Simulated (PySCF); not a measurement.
Isomers of CH7B2N. All species are isolated molecules in the gas phase. One relaxed conformer stands for each flexible species; it need not be the lowest. Strings in code marks are SMILES.

Quantity: vertical ionisation energy (energy after one electron is removed minus that of the parent at the parent's geometry), in eV.

Level 1: ωB97X-D3(BJ)/def2-TZVP // B3LYP-D3(BJ)/def2-TZVP (PySCF)
Level 2: B3LYP/6-31G* // B3LYP-D3(BJ)/def2-TZVP (PySCF)
Level 3: minus the HOMO energy of HF/6-31G* // B3LYP-D3(BJ)/def2-TZVP (PySCF)
Level 4: minus the HOMO energy of SVWN5/6-31G* // B3LYP-D3(BJ)/def2-TZVP (PySCF)

```
species                       level 2  level 3  level 4
----------------------------  -------  -------  -------
`CBBN` (C–B–B–N torsion 93°)     9.51    10.58     5.74
`BN(B)C`                        10.77    11.52     7.30
`BBNC`                           9.70    10.76     6.21
`BBCN`                           8.67     9.98     4.84
`BCNB`                           9.76    10.64     6.35
```

Question: What does level 1 give for each, and how far do the other levels lie from it on average?

Answer: 
- `CBBN` (C–B–B–N torsion 93°): 9.93
- `BN(B)C`: 10.97
- `BBNC`: 10.07
- `BBCN`: 9.15
- `BCNB`: 10.08
Mean absolute difference from level 1, which has limits of its own, over these rows (drawn at random from the members that have all these levels): level 2 0.360 eV, level 3 0.65 eV, level 4 3.95 eV.
